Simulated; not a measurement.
Reactions of CH4CdS2 (`C[S][Cd][SH]`).

Gas-phase electronic energies from the program, PBE0-D4/def2-TZVP geometries. CCSD(T)/CBS adds triple-zeta CCSD(T) − MP2 to the extrapolated MP2 energy (def2 sets, frozen cores). This one scheme is used for every species. Triplets are unrestricted, without spin–orbit coupling. def2 core potentials past Kr. For Cd outer-core shells are correlated without core-valence functions, which leaves a few kJ/mol of doubt a bond. One conformer a species, not always the lowest.

(1) Order these by ΔE at CCSD(T)/CBS, lowest first. (Estimate.)
A. `C[S][Cd][SH]` + `CB(O)S` → `COB(C)S` + `[SH][Cd][SH]`
B. `C[S][Cd][SH]` + NH₃ → `C[S][Cd][NH2]` + H₂S
C. `C[S][Cd][SH]` + `N=C(O)Cl` → `C/N=C(/O)Cl` + `[SH][Cd][SH]`
D. `C[S][Cd][SH]` + `CN(C)BN` → `C[S][Cd][N](C)C` + `NBS`
E. `C[S][Cd][SH]` + H₂O → `C[S][Cd][OH]` + H₂S
F. `C[S][Cd][SH]` + `CNC` → `C[S][Cd][N](C)C` + H₂S
G. `C[S][Cd][SH]` + CH₃SH → `C[S][Cd][S]C` + H₂S
H. `C[S][Cd][SH]` → `[CH2]` (triplet) + `[SH][Cd][SH]`

Largest T1 diagnostic: 0.015, for `C[S][Cd][OH]`.

Results:

(1) C (-3.0 kJ/mol), G (+12.9 kJ/mol), A (+22.1 kJ/mol), E (+88.6 kJ/mol), B (+104.9 kJ/mol), F (+116.1 kJ/mol), D (+149.8 kJ/mol), H (+409.0 kJ/mol).

Wall times of runs on species here: PBE0-D4/def2-TZVP vibrational analysis (17 runs), 0.8 s to 3.1 min each. They ran on 2 to 4 threads of various AMD EPYC, Arm Neoverse and Intel Xeon processors (where recorded), plus one NVIDIA H100 GPU for one of the runs. Some shared hosts and GPUs; development build.
